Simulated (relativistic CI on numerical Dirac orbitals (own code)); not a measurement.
# Inner-shell lines of Ir⁴⁸⁺

Calculated at this level of theory: Dirac-Coulomb-Breit CI, separate exchange-only KLI orbitals for each configuration, a model potential for QED, unscaled Slater integrals (own radial code, finite nucleus).

Configurations in the expansion (outside the closed core 1s2 2p6 3s2 3p6 3d10): 2s2 4s, 2s 4s 4p, 2s 4s 5p, 2s 4p2, 2s 4p 5p, 2s2 4p. Levels of other configurations are missing.

The table holds the strongest lines. The upper levels have an inner-shell vacancy. Auger decay, open to those above the ionisation limit, is not computed, and radiative decays to configurations outside the model are missing too. Absolute energies can be off by a few tenths of a per cent, so close lines can change order. LS names give the leading component, which can be well under half, for lower levels too. Brackets number the levels in order of energy.

| λ (Å) | Upper | Lower | A (s⁻¹) | gA (s⁻¹) |
| --- | --- | --- | --- | --- |
| 0.931394 | 2s 4s 4p 4P°_1/2 [4] | 2s2 4s 2S_1/2 [1] | 5.53e+13 | 1.11e+14 |
| 0.930876 | 2s 4s 4p 4P°_3/2 [5] | 2s2 4s 2S_1/2 [1] | 1.13e+14 | 4.51e+14 |
| 0.930838 | 2s 4p2 4P_3/2 [12] | 2s2 4p 2P°_3/2 [3] | 6.91e+13 | 2.76e+14 |
| 0.930718 | 2s 4p2 2P_1/2 [13] | 2s2 4p 2P°_3/2 [3] | 1.30e+14 | 2.61e+14 |
| 0.930524 | 2s 4p2 4P_1/2 [7] | 2s2 4p 2P°_1/2 [2] | 1.94e+14 | 3.88e+14 |
| 0.930479 | 2s 4p2 2D_5/2 [14] | 2s2 4p 2P°_3/2 [3] | 1.26e+14 | 7.53e+14 |
| 0.930373 | 2s 4p2 2D_3/2 [15] | 2s2 4p 2P°_3/2 [3] | 6.68e+13 | 2.67e+14 |
| 0.930325 | 2s 4s 4p 2P°_1/2 [6] | 2s2 4s 2S_1/2 [1] | 9.77e+13 | 1.95e+14 |
| 0.922224 | 2s 4s 4p 2P°_3/2 [9] | 2s2 4s 2S_1/2 [1] | 1.93e+14 | 7.70e+14 |
| 0.92207 | 2s 4p2 2P_1/2 [13] | 2s2 4p 2P°_1/2 [2] | 1.90e+14 | 3.80e+14 |
| 0.921836 | 2s 4p2 4P_5/2 [16] | 2s2 4p 2P°_3/2 [3] | 5.17e+13 | 3.10e+14 |
| 0.921732 | 2s 4p2 2D_3/2 [15] | 2s2 4p 2P°_1/2 [2] | 1.80e+14 | 7.20e+14 |
| 0.921697 | 2s 4p2 2P_3/2 [17] | 2s2 4p 2P°_3/2 [3] | 2.75e+14 | 1.10e+15 |
| 0.921129 | 2s 4s 4p 2P°_1/2 [10] | 2s2 4s 2S_1/2 [1] | 1.55e+14 | 3.11e+14 |
| 0.921035 | 2s 4p2 2S_1/2 [18] | 2s2 4p 2P°_3/2 [3] | 1.41e+14 | 2.83e+14 |
| 0.862941 | 2s 4p 5p 4D_3/2 [27] | 2s2 4p 2P°_1/2 [2] | 5.54e+13 | 2.21e+14 |
| 0.862703 | 2s 4s 5p 4P°_1/2 [19] | 2s2 4s 2S_1/2 [1] | 1.55e+13 | 3.11e+13 |
| 0.862655 | 2s 4s 5p 4P°_3/2 [20] | 2s2 4s 2S_1/2 [1] | 5.67e+13 | 2.27e+14 |
| 0.862587 | 2s 4p 5p 4P_3/2 [33] | 2s2 4p 2P°_3/2 [3] | 2.64e+13 | 1.06e+14 |
| 0.862529 | 2s 4p 5p 2D_5/2 [34] | 2s2 4p 2P°_3/2 [3] | 5.49e+13 | 3.29e+14 |
| 0.862486 | 2s 4p 5p 2P_1/2 [35] | 2s2 4p 2P°_3/2 [3] | 5.26e+13 | 1.05e+14 |
| 0.86246 | 2s 4p 5p 4P_1/2 [28] | 2s2 4p 2P°_1/2 [2] | 4.34e+13 | 8.69e+13 |
| 0.862431 | 2s 4p 5p 2D_3/2 [36] | 2s2 4p 2P°_3/2 [3] | 3.50e+13 | 1.40e+14 |
| 0.862127 | 2s 4s 5p 2P°_1/2 [21] | 2s2 4s 2S_1/2 [1] | 4.44e+13 | 8.88e+13 |
| 0.859168 | 2s 4p 5p 2P_1/2 [31] | 2s2 4p 2P°_1/2 [2] | 8.63e+13 | 1.73e+14 |
| 0.859136 | 2s 4p 5p 2P_3/2 [38] | 2s2 4p 2P°_3/2 [3] | 2.42e+13 | 9.69e+13 |
| 0.859134 | 2s 4p 5p 2D_3/2 [32] | 2s2 4p 2P°_1/2 [2] | 8.58e+13 | 3.43e+14 |
| 0.859077 | 2s 4p 5p 2P_1/2 [39] | 2s2 4p 2P°_3/2 [3] | 6.12e+13 | 1.22e+14 |
| 0.859068 | 2s 4s 5p 2P°_3/2 [23] | 2s2 4s 2S_1/2 [1] | 6.36e+13 | 2.54e+14 |
| 0.859053 | 2s 4p 5p 2D_5/2 [40] | 2s2 4p 2P°_3/2 [3] | 7.97e+13 | 4.78e+14 |
| 0.858998 | 2s 4s 5p 2P°_1/2 [24] | 2s2 4s 2S_1/2 [1] | 8.48e+13 | 1.70e+14 |
| 0.858876 | 2s 4p 5p 4P_5/2 [41] | 2s2 4p 2P°_3/2 [3] | 6.79e+12 | 4.07e+13 |
| 0.858788 | 2s 4p 5p 2P_3/2 [42] | 2s2 4p 2P°_3/2 [3] | 5.82e+13 | 2.33e+14 |
| 0.858569 | 2s 4s 5p 2P°_3/2 [25] | 2s2 4s 2S_1/2 [1] | 2.42e+13 | 9.68e+13 |
| 0.858407 | 2s 4p 5p 2S_1/2 [43] | 2s2 4p 2P°_3/2 [3] | 2.97e+13 | 5.95e+13 |

Run time: the calculation behind this took 0.22 s (wall time) on one thread (processor not recorded).
